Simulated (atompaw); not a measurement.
PBEsol PAW (atompaw) dataset for Cd (Z = 48), scalar-relativistic all-electron reference.

atompaw 4.2.0.5 was run on this input:

```
Cd 48
GGA-PBESOL scalarrelativistic loggrid 1500 logderivrange -4 5 226
5 5 4 0 0 0
5 0 1
5 1 0
0 0 0
c
c
c
c
v
c
c
c
v
c
v
2
2.85 2.30 2.45 2.55
y
-0.55
n
y
3.7
n
y
-0.85
n
custom rrkj vanderbiltortho sinc
3 0 ultrasoft
2.00
2.85
2.85
2.85
2.85
1.55
PWSCFOUT
UPFDX 0.0125d0 UPFXMIN -7.d0 UPFZMESH 48.d0
END
```

Command:

```bash
atompaw < Cd.input > Cd.log
```

The program printed (summary file):

```
[... start of the log left out ...]
   Valence                  :     -375.89652195584551

 PAW parameters:
       lmax =            2
         rc =    2.8620759554268580
        irc =         1116
   rc_shape =    2.3041407036920449
    rc_vloc =    2.4697002485554989
    rc_core =    2.5568886310610623
   Vloc: Non norm-conserving form with l= 3;e=   0.0000E+00
   Projector type: RRKJ pseudization + Vanderbilt ortho.
   Sinc^2 compensation charge shape zeroed at   2.3041E+00

 Number of basis functions     6
 No.   n  nodes  l      Energy         Cp coeff         Occ
  1    5    4    0   -0.9612183E+00 -0.3293390E+02  0.1000000E+01
  2  999    5    0   -0.5500000E+00 -0.1239465E+01  0.0000000E+00
  3    5    3    1   -0.5370878E+00  0.6597461E+01  0.0000000E+00
  4  999    4    1    0.3700000E+01  0.8249656E+00  0.0000000E+00
  5    4    1    2   -0.1508334E+01 -0.3484134E+01  0.1000000E+02
  6  999    2    2   -0.8500000E+00 -0.4266917E+00  0.0000000E+00

 Eigenvalues of overlap operator (in the basis of projectors):
    1       -1.44497219E-02
    2        3.96626168E-01
    3        8.94134635E-01
    4        8.83959508E+00
    5        3.04020976E+01
    6        1.51286694E+02

The overlap operator has at least one negative eigenvalue!
It might be not positive definite...
Program is stopping.
This probably means that your projectors are too similar
or that your PAW basis is incomplete.
Advice: try to change your input parameters (f.i. : reference energies).
```

The run stopped because the overlap operator built from these waves and projectors is not positive definite.

The run took about 1.2 s on one core of a shared server CPU.
